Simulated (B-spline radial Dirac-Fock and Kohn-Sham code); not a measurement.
## Po²³⁺: scattering cross sections and density moments

System: Po²³⁺ in the configuration [Kr] 4d10 4f14 5s1.

Model: configuration-average Dirac-Fock orbitals. Program: a radial B-spline solver.

```
Sum of ⟨r⟩                          : 17.01 bohr
Sum of ⟨r²⟩                         : 7.149 bohr²
Sum of ⟨1/r⟩                        : 649.78 per bohr
Langevin diamagnetic susceptibility : -5.66 × 10⁻⁶ cm³/mol
Lamb shielding (α²/3)Σ⟨1/r⟩         : 11530 ppm
```

Coherent scattering is the Thomson cross section weighted by f₀², without anomalous dispersion; incoherent scattering is Klein-Nishina weighted by S. The Lamb formula is the non-relativistic shielding expression. Electron correlation is left out. A dash stands where the photon energy is too low for the approximation behind that column; near and below the binding energies the other columns are rough too.

```
hν (keV)  coherent (b)  incoherent (b)  incoherent per electron (b)
       1          2462               –                            –
  8.0478          1808           4.108                       0.0674
      10          1576           5.528                       0.0906
 17.4793         923.4           10.39                        0.170
      30         473.2           16.11                        0.264
     100         75.19           23.65                        0.388
     500         4.100           17.03                        0.279
    1000         1.076           12.70                        0.208
```

Incoherent scattering overtakes coherent scattering between 100 and 500 keV.

Values without a named source are computed, but for edge energies of neutral atoms, which are taken from tables.
